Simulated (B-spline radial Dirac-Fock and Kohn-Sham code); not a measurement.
Energy-loss ionisation edge N5 (4d5/2) of Og

System: neutral oganesson in the configuration [Rn] 5f14 6d10 7s2 7p6 (predicted ground configuration). These are calculated numbers from a radial atomic solver; the model is the first Born approximation with generalised oscillator strengths from a Dirac-Hartree-Slater potential (longitudinal and transverse terms; continuum final states only, so no white lines or fine structure). The edge is taken at 1871.0 eV (orbital energy of the model).

Generalised oscillator strength df/dE of the whole subshell in 10⁻³ per eV, against momentum transfer:

```
q (1/a₀)  1 eV above  20 eV above  150 eV above  200 eV above
  0.0400       0.275         2.72          2.12          2.07
  0.0695       0.275         2.72          2.12          2.07
   0.121       0.275         2.72          2.12          2.07
   0.210       0.276         2.72          2.12          2.07
   0.365       0.277         2.72          2.13          2.08
   0.634       0.280         2.69          2.15          2.10
    1.10       0.290         2.63          2.22          2.15
    1.91       0.318         2.44          2.39          2.29
    3.33       0.385         1.96          2.75          2.59
    5.78       0.470         1.12          2.89          2.73
    10.0       0.329        0.538          1.60          1.57
    17.5      0.0484       0.0966         0.238         0.240
    30.3     0.00473       0.0124        0.0184        0.0188
```

As q goes to zero the values tend to the optical oscillator strength. At 200 eV above the edge the largest value on this grid is at q = 5.78 per a₀; a free electron at rest would take up the loss of 2071 eV at q = 12.3 per a₀, where the Bethe ridge forms once the loss is well above the edge energy.
